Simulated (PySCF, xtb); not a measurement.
Al(F)2(OH)(NH3) (AlF2H4NO), SMILES N.[F][Al]([OH])[F] (of its parts, which are bonded in the computed structure), neutral, multiplicity 1. The values are those of a single conformer.

Harmonic wavenumbers (cm⁻¹) from GFN2-xTB run with xtb at its own minimum, in rising order: 68, 107, 120, 188, 193, 245, 258, 346, 423, 443, 454, 631, 808, 911, 1200, 1473, 1476, 3410, 3417, 3422, 3842.

Q: What does r2SCAN-D4/def2-SVP in PySCF 2.14.0 give at its own minimum? (Estimate from the structure and the level; the computed values follow.)

A: 121, 141, 142, 197, 247, 262, 283, 495, 580, 632, 640, 695, 901, 917, 1196, 1619, 1622, 3460, 3590, 3598, 3961. Paired by order, the mean absolute difference is 89 cm⁻¹ and the zero-point energies are 33.5 and 36.2 kcal/mol.
